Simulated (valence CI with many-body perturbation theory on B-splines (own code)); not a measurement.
The numbers below are computed, except where a source is named.
A CI+MBPT run for Rf XC

Level of theory: relativistic CI+MBPT: five valence electrons over a frozen Dirac-Fock core [Ne], radial functions for each j: 11 s, 11 p, 10 d, 8 f, 5 g, 2 h, with the one-electron correlation potential Σ1 (screened to all orders), the two-electron term Σ2, the three-electron term Σ3, Breit, model QED; selected single and double excitations, second order for the rest, scaled by the run's own slope (own B-spline code, finite nucleus).

Command, and the settings that its task file holds:

```sh
python run_cv.py task.json out
```

```
atom Rf  Z=104  mass_number=267  rms_radius_fm=5.9532
core [Ne]
valence 3s2 3p3
avg = 1
basis = M
breit = 1
cap = 32000
capref = 2000
cscale = 1
de = 0.0
dress = 0
eps = 2e-08
extrap = 1
h = 0.27
hh = 1
l2 = 3
lcore = 6
maxit = 60
n2 = 5
natural = 1
nlev = 150
nno = [5, 5, 5, 4, 2, 1]
nroot = 36
nsp = [6, 6, 5, 4, 3, 1]
pt2 = 1
qed = 1
rpa = 1
s1 = 1
s2 = 1
s3 = 1
screen = 1
tol = 2e-05
whole = 1
```

Roughly how long does this run take on one core of Arm Neoverse V2, and how much memory?

2.4 min on 1 thread of Arm Neoverse V2, with other jobs on the host, peak memory 1.1 GiB.

Log. The first blocks belong to the next ion, which gives the ionisation energy. Fields: 2J, parity (1 odd), roots, reference size, generating configurations, candidates as configurations/state functions, variational space P, stored matrix elements, Davidson steps; e2 is the range of second-order energies in hartree. The first line gives the box (bohr), its intervals, the orbitals and the steps of their self-consistent field. Window is the range of levels sought, series limit the energy at which the first omitted orbital would enter, core excitation an estimate of the first excitation out of the core, left out the lowest levels not solved, and shifts from estimates the range by which levels moved from their first estimate, all in cm⁻¹.

```
rmax 2.1 intervals 55 orbitals 83 references ['3s2 3p3', '3s2 3p2 3d', '3s 3p4', '3s2 3p 3d2', '3s 3p3 3d'] scf 3 t 0.9
2J=0 par=0 roots 2 ref 24 generators 6 cand 14044/21833 P 2324/3200 nnz 1.4e+06 it 5
2J=0 par=0 roots 2 ref 24 generators 7 cand 14552/24879 P 4027/5939 nnz 3.4e+06 it 5
   second order: generators 8 cand 12849/22140 e2 -0.00004 -0.00001
reference levels 1214, estimated 492, window 40646724 1/cm; series limit 91263284, core excitation 130324754
2J=3 par=1 roots 30 ref 138 generators 18 cand 47423/458938 P 1457/6398 nnz 4.7e+06 it 7
2J=3 par=1 roots 30 ref 138 generators 30 cand 50084/497667 P 5668/31984 nnz 6.2e+07 it 8
   second order: generators 32 cand 55075/680051 e2 -0.01593 -0.00550
2J=3 par=0 roots 25 ref 152 generators 18 cand 47405/458816 P 1453/6399 nnz 4.7e+06 it 7
2J=3 par=0 roots 25 ref 152 generators 29 cand 50148/497573 P 5895/31994 nnz 6e+07 it 8
   second order: generators 38 cand 62474/774049 e2 -0.02383 -0.00483
2J=5 par=0 roots 22 ref 157 generators 16 cand 46947/569839 P 1374/6486 nnz 5.1e+06 it 8
2J=5 par=0 roots 22 ref 157 generators 24 cand 51200/624144 P 5404/31988 nnz 6.3e+07 it 9
   second order: generators 33 cand 53332/690838 e2 -0.02011 -0.00735
2J=5 par=1 roots 26 ref 139 generators 15 cand 46943/569885 P 1259/6398 nnz 5.3e+06 it 7
2J=5 par=1 roots 26 ref 139 generators 23 cand 51181/624063 P 4875/31997 nnz 6.8e+07 it 9
   second order: generators 32 cand 65874/974113 e2 -0.02028 -0.00870
2J=1 par=1 roots 18 ref 84 generators 16 cand 44568/270328 P 2101/6397 nnz 3.8e+06 it 7
2J=1 par=1 roots 18 ref 84 generators 25 cand 46194/274476 P 7949/32000 nnz 5.4e+07 it 8
   second order: generators 33 cand 56669/417504 e2 -0.00782 -0.00325
2J=1 par=0 roots 17 ref 96 generators 15 cand 44400/243894 P 2190/6396 nnz 3.6e+06 it 7
2J=1 par=0 roots 17 ref 96 generators 26 cand 47546/275154 P 8613/31994 nnz 5e+07 it 10
   second order: generators 40 cand 73527/425490 e2 -0.01303 -0.00306
2J=7 par=0 roots 14 ref 116 generators 12 cand 44962/584477 P 1431/6386 nnz 4.7e+06 it 5
2J=7 par=0 roots 14 ref 116 generators 19 cand 45758/622802 P 5307/31994 nnz 6.4e+07 it 7
   second order: generators 27 cand 50925/701138 e2 -0.01843 -0.00790
2J=7 par=1 roots 19 ref 108 generators 13 cand 46515/599245 P 1331/6398 nnz 5.2e+06 it 8
2J=7 par=1 roots 19 ref 108 generators 20 cand 48843/641171 P 5038/31996 nnz 6.8e+07 it 9
   second order: generators 31 cand 69453/1110408 e2 -0.01414 -0.00770
2J=9 par=0 roots 7 ref 74 generators 9 cand 41154/506128 P 1692/6400 nnz 4.3e+06 it 5
...
2J=11 par=1 roots 3 ref 30 generators 8 cand 36267/426950 P 5102/31989 nnz 8.9e+07 it 5
   second order: generators 15 cand 48282/691431 e2 -0.00360 -0.00229
2J=11 par=0 roots 1 ref 33 generators 2 cand 19744/302237 P 1193/6394 nnz 4.9e+06 it 4
2J=11 par=0 roots 1 ref 33 generators 3 cand 23451/339328 P 3430/32000 nnz 9.4e+07 it 5
   second order: generators 5 cand 29328/393719 e2 -0.00236 -0.00236
2J=13 par=0 roots 1 ref 13 generators 2 cand 17296/217949 P 1996/6400 nnz 4.5e+06 it 4
2J=13 par=0 roots 1 ref 13 generators 3 cand 20069/242811 P 4743/31969 nnz 9.5e+07 it 5
   second order: generators 4 cand 21052/246151 e2 -0.00124 -0.00124
left out: unestimated 58912041, estimated 42914059, shifts from estimates -140 to 216
operators 0.8
```

The Davidson iterations converged.

The last digits are not significant, and no measured levels were compared; by estimate large intervals hold to a few tenths of a per cent, small ones and those within an open d or f shell to about a per cent. Among the levels kept, up to 3600 cm⁻¹ of a level comes from second order outside the variational space, and about a tenth of that is noise between levels of different J, which matters for small intervals.

| Property | Result |
| --- | --- |
| Valence energy | -2882.674 hartree |
| Ionisation energy | 13577 eV (NIST: 13600 ± 300 eV (theoretical)) |
| Reference configurations for the orbitals | 3s2 3p3, 3s2 3p2 3d, 3s 3p4, 3s2 3p 3d2, 3s 3p3 3d |
| Radial orbitals | 83 |
| Box radius | 2.094 bohr |
| Largest variational space | 32000 |
| Lowest levels | (3s^2 3p1/2^2 3p3/2) J=3/2 0.00, (3s^2 3p1/2^2 3d3/2) J=3/2 26.35, (3s^2 3p1/2^2 3d5/2) J=5/2 56.52, (3s^2 3p1/2 3p3/2^2) J=3/2 143.22, (3s^2 3p1/2 3p3/2^2) J=5/2 144.37, (3s^2 3p1/2 3p3/2^2) J=1/2 146.21, (3s 3p1/2^2 3p3/2^2) J=5/2 166.00, (3s^2 3p1/2 3p3/2 3d3/2) J=3/2 [a] 168.20, (3s^2 3p1/2 3p3/2 3d3/2) J=5/2 [a] 169.03, (3s^2 3p1/2 3p3/2 3d3/2) J=1/2 [a] 169.12, (3s^2 3p1/2 3p3/2 3d3/2) J=1/2 [b] 169.71, (3s^2 3p1/2 3p3/2 3d3/2) J=3/2 [b] 169.88, (3s^2 3p1/2 3p3/2 3d3/2) J=7/2 170.26, (3s^2 3p1/2 3p3/2 3d3/2) J=5/2 [b] 174.17 Ry |

Levels are named by their leading jj configuration (3d3/2^4 stands for four electrons in 3d with j = 3/2), which in mixed levels can hold well under half, so a name can repeat and another be missing. Letters in brackets count levels of one name in rising energy.
